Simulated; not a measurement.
Reactions of CH2Cl2GaN, SMILES `C=[N][Ga]([Cl])[Cl]`.

Gas-phase electronic energies from the program, PBE0-D4/def2-TZVP geometries. CCSD(T)/CBS is the MP2 limit (def2-TZVPP, def2-QZVPP) plus CCSD(T) − MP2 in def2-TZVPP, frozen cores. This one scheme is used for every species, atoms too. For atomizations the MP2-based limit and the directly extrapolated one differ by several kJ/mol either way, and by 10 to 25 for some Ge, Se and Sn compounds, so smaller differences from it don't rank the levels. DFT in def2-TZVPP. No spin–orbit coupling; open shells (•) take unrestricted orbitals. Spin–orbit coupling would lower the free atoms: a little for C, Cl; clearly for Ga. Bonds to Ga, Ge are less sure, by a few kJ/mol each and by 10 to 20 or more in all where they break to atoms, as the def2 sets lack core-valence functions. Scalar relativity is left out up to krypton. Each species was taken in one conformer, which may not be the lowest.

```csv
reaction,ωB97M-V (eV),CCSD(T)/CBS(def2) (eV)
`C=[N][Ga]([Cl])[Cl]` → C• + 2 Cl• + Ga• + 2 H• + N•,24.91,24.87
`C=[N][Ga]([Cl])[Cl]` + CH₃NH₂ → `C[NH][Ga]([Cl])[Cl]` + `C=N`,-0.33,-0.38
`C=[N][Ga]([Cl])[Cl]` + GeH₄ → `[Cl][Ga]([Cl])[GeH3]` + `C=N`,-0.40,-0.39
`C=[N][Ga]([Cl])[Cl]` + H₂O → `C=[N][Ga]([OH])[Cl]` + HCl,0.62,0.61
`C=[N][Ga]([Cl])[Cl]` + H₂ → `[Cl][GaH][Cl]` + `C=N`,-0.14,-0.08
`C=[N][Ga]([Cl])[Cl]` + NH₃ → `[NH2][Ga]([Cl])[Cl]` + `C=N`,-0.30,-0.32
`C=[N][Ga]([Cl])[Cl]` + `C#[C][GeH2][CH3]` → `C#[C][Ga]([Cl])[Cl]` + `C=[N][GeH2][CH3]`,-0.03,-0.04
`C=[N][Ga]([Cl])[Cl]` + `F[B-]1(F)OC=CC=[O+]1` → `[Cl][Ga-]1([Cl])[O]C=CC=[O+]1` + `C=NB(F)F`,-0.61,-0.63
`C=[N][Ga]([Cl])[Cl]` + CH₃SH → `C[S][Ga]([Cl])[Cl]` + `C=N`,-0.78,-0.81
`C=[N][Ga]([Cl])[Cl]` + `FB(F)O[SiH3]` → `[SiH3][O][Ga]([Cl])[Cl]` + `C=NB(F)F`,0.16,0.17
```

Largest T1 diagnostic: 0.017, for `F[B-]1(F)OC=CC=[O+]1`.

Wall-clock times of runs on species here (2 to 11 atoms): PBE0-D4/def2-TZVPP single point (23 runs), 0.05 to 5.5 s each on 2 to 4 threads, plus one NVIDIA H100 GPU for one of the runs; PBE0-D4/def2-TZVP vibrational analysis (22 runs), 0.15 s to 4.2 min each on 2 to 4 threads, plus one NVIDIA H100 GPU for one of the runs. They ran on various AMD EPYC, Arm Neoverse and Intel Xeon processors (where recorded). Some hosts and some GPUs were shared, so the times are rough. The program was a development build.
